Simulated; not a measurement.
Isolated molecules relaxed with PBE0-D4/def2-TZVP; ΔE leaves out vibrations. CBS: MP2 limit from def2 TZ/QZ plus the TZ coupled-cluster correction, frozen cores. Functionals use def2-TZVPP. For Br outer-core shells are correlated without core-valence functions, which leaves a few kJ/mol of doubt a bond. Scalar relativity is left out up to krypton. Each species was taken in one conformer, which may not be the lowest.

Consider the ligand exchange at the Si–Br bond: `C[SiH](S)Br` + silanol → `C[SiH](S)O[SiH3]` + HBr.

CCSD(T)/CBS gives -5.0 kcal/mol.

Task: Another level gave -6.3 kcal/mol. Which?
A. CCSD(T)/def2-TZVPP
B. ωB97M-V/def2-TZVPP
C. PBE0-D4/def2-TZVPP
D. PBE/def2-TZVPP

Result: A. CCSD(T)/def2-TZVPP -6.3, PBE -2.1, PBE0-D4 -3.6, ωB97M-V -5.2 kcal/mol.

Largest T1 diagnostic among the species: 0.011.

In def2-TZVPP, CCSD(T) changes the Hartree–Fock value by +0.9 kcal/mol (the triples alone add +0.3 kcal/mol) and MP2 changes it by +2.3 kcal/mol. The D4 term adds −1.3 kcal/mol with B3LYP and −0.8 kcal/mol with PBE0; it sums over pairs of atoms, weighted by their polarisabilities, and B3LYP, whose exchange is more repulsive, gets the larger term.

CCSD(T)/CBS has its own doubt, a few kJ/mol and more with outer-core shells, so smaller differences from it don't rank the levels.

B3LYP here is the variant with VWN-RPA as its local correlation; programs differ in this.

Wall times of runs on species here (2 to 13 atoms): PBE0-D4/def2-TZVPP single point (4 runs), 0.5 to 6.5 s each; CCSD(T)/def2-TZVPP single point (4 runs), 0.89 s to 6.6 min each. They ran on 2 to 4 threads of various AMD EPYC and Arm Neoverse processors (where recorded). Some hosts were shared, so the times are rough. The program was a development build.
